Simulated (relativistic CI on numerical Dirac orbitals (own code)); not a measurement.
# N³⁺: computed level list

Calculated at this level of theory: Dirac-Coulomb-Breit CI, separate exchange-only KLI orbitals for each configuration, model QED, valence Slater integrals scaled by 0.85, P86 correlation estimate, and configurations built on the next ion tied to the tabulated ionisation energy (semi-empirical) (own radial code, finite nucleus).

CI space (outside the closed core 1s2): 2s2, 2s 3s, 2s 3p, 2s 2p, 2s 3d, 2s 4s, 2p2, 2p 3s, 2p 3p, 2s 4p, 2s 4d, 2s 4f, 3s2, 3s 3p, 3p2. Levels of other configurations are missing.

```tsv
No.	Configuration	Term	J	E (cm⁻¹)	%	Next component (%)	Landé g	jj configuration (%)
1	2s2	1S	0	0	94	6 2p2 1S		closed (94)
2	2s 2p	3P°	0	68926	100			2s 2p1/2 (100)
3	2s 2p	3P°	1	68986	100		1.501	2s 2p1/2 (67)
4	2s 2p	3P°	2	69127	100		1.501	2s 2p3/2 (100)
5	2s 2p	1P°	1	131390	100		1.000	2s 2p3/2 (67)
6	2p2‡	3P	0	177280	100			2p1/2^2 (67)
7	2p2‡	3P	1	177350	100		1.501	2p1/2 2p3/2 (100)
8	2p2‡	3P	2	177468	100		1.501	2p3/2^2 (66)
9	2p2‡	1D	2	192777	99	1 2s 3d 1D	1.000	2p1/2 2p3/2 (65)
10	2p2‡	1S	0	235107	94	6 2s2 1S		2p3/2^2 (63)
11	2s 3s	3S	1	377292	98	2 2p 3p 3S	2.002	2s 3s (98)
12	2s 3s	1S	0	387448	96	3 2p 3p 1S		2s 3s (96)
13	2s 3p	3P°	0	406916	99	1 2p 3s 3P°		2s 3p1/2 (99)
14	2s 3p	3P°	1	406927	98	2 1P°	1.492	2s 3p1/2 (78)
15	2s 3p	3P°	2	406963	99	1 2p 3s 3P°	1.501	2s 3p3/2 (99)
16	2s 3p	1P°	1	407089	91	7 2p 3s 1P°	1.009	2s 3p3/2 (74)
17	2s 3d	3D	1	420284	99	1 2p 3p 3D	0.499	2s 3d3/2 (99)
18	2s 3d	3D	2	420287	99	1 2p 3p 3D	1.167	2s 3d3/2 (59)
19	2s 3d	3D	3	420295	99	1 2p 3p 3D	1.334	2s 3d5/2 (99)
20	2s 3d	1D	2	429948	98	1 2p2 1D	1.000	2s 3d5/2 (59)
21	2p 3s‡	3P°	0	465902	99	1 2s 3p 3P°		2p1/2 3s (99)
22	2p 3s‡	3P°	1	465980	99	1 2s 3p 3P°	1.501	2p1/2 3s (67)
23	2p 3s‡	3P°	2	466144	99	1 2s 3p 3P°	1.501	2p3/2 3s (99)
24	2p 3s‡	1P°	1	473927	88	6 2s 3p 1P°	1.000	2p3/2 3s (60)
25	2p 3p‡	1P	1	482391	100		1.000	2p3/2 3p3/2 (53)
26	2p 3p‡	3D	1	485672	99	1 2s 3d 3D	0.499	2p1/2 3p1/2 (71)
27	2p 3p‡	3D	2	485768	99	1 2s 3d 3D	1.167	2p1/2 3p3/2 (50)
28	2p 3p‡	3D	3	485918	99	1 2s 3d 3D	1.334	2p3/2 3p3/2 (99)
29	2p 3p‡	3S	1	488625	77	21 2s 4s 3S	2.002	2p3/2 3p3/2 (30)
30	2p 3p‡	3P	0	493722	100			2p1/2 3p1/2 (69)
```

Energies count from the lowest computed level; ° marks odd parity. Filled j subshells are mostly left out of the jj labels. ‡ marks configurations that were not tied to measured data.

The mean weight of the leading LS term, summed over parents, in these 30 levels is 97 %, and that of the leading jj configuration (from the same eigenvectors) 78 %, so LS coupling describes them better.

Configurations that consist of the next ion and one excited electron were tied to the ionisation energy of NIST ASD (77.4735 eV, measured). Levels on excited terms of the next ion carry the error of that term, and the other configurations are not tied. Rates follow the energies as ν³ (E1, M1) or ν⁵ (E2), so rates, branching and lifetimes can be off by large factors. Over the whole run, shown here or not, 41 excited levels up to 521863 cm⁻¹ could be paired with measured ones (the extract of the measured tables used here holds 51 up to that energy). Computed and measured energies differ by 1754 cm⁻¹ on average and 9421 at most. Of these pairs 2 are doubtful; for the other 39 the mean difference is 1432 cm⁻¹ and the largest 4186. Even a pair in which no doubt was found can be wrongly paired or wrongly tabulated, most likely where its miss stands apart from the others of its configuration. Levels without a partner can miss by more.

The 5 pairs that miss most, in cm⁻¹ above the ground level. Purity is the weight of the leading LS term in the computed level. A pair is called doubtful where the pairing or the tabulated value may be wrong.

```csv
Level,Measured,Computed,Miss,Purity (%),Paired by,Pairing
2p2 1D_2,188882,192777,+3894,99,term,no doubt found
2p 3p 3S_1,498046,488625,-9421,77,term,doubtful: the tabulated value was read from a scan
2s 4p 1P°_1,507028,510283,+3255,95,term,no doubt found
2p 3p 1S_0,515570,519756,+4186,75,term,no doubt found
2s 4f 1F°_3,521863,515218,-6645,100,term,doubtful: the tabulated value was read from a scan
```

Measured levels: Moore, Selected Tables of Atomic Spectra, NSRDS-NBS 3, section 4. The table was read from a scan.

Timing: the run behind this took 1.7 s on one thread (processor not recorded).
